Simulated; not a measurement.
P3+, 12 electrons, occupied as [Ne] 3s2 (the NIST ground configuration).

All-electron calculation, scalar-relativistic Kohn-Sham, exchange-only PBE, spin-unpolarised, spherical densities, finite nucleus; Fermi nuclear charge, rms radius 3.1889 fm. Program: a radial shooting solver on a logarithmic mesh with Libxc functionals.

Energy parts (hartree):
part                  energy
total             -339.30718
kinetic            340.85220
electron-nucleus  -793.62979
Hartree            135.04978
exchange           -21.57937

Orbitals (lengths in bohr, moments of r in powers of bohr; r(max) is where P^2 peaks):
orbital,occ.,eigenvalue (hartree),<r^4>,<r>,r(max)
1s,2,-78.03331,0.0005397,0.1036,0.06763
2s,2,-7.75053,0.1883,0.5189,0.4183
2p,6,-5.94097,0.1872,0.4834,0.3530
3s,2,-1.64182,16.17,1.676,1.470

The highest occupied level is 3s at -44.676 eV. The density falls to 0.001 e/bohr^3 at r = 3.10 bohr.

The calculation behind this took 0.04 s on one thread (processor not recorded).
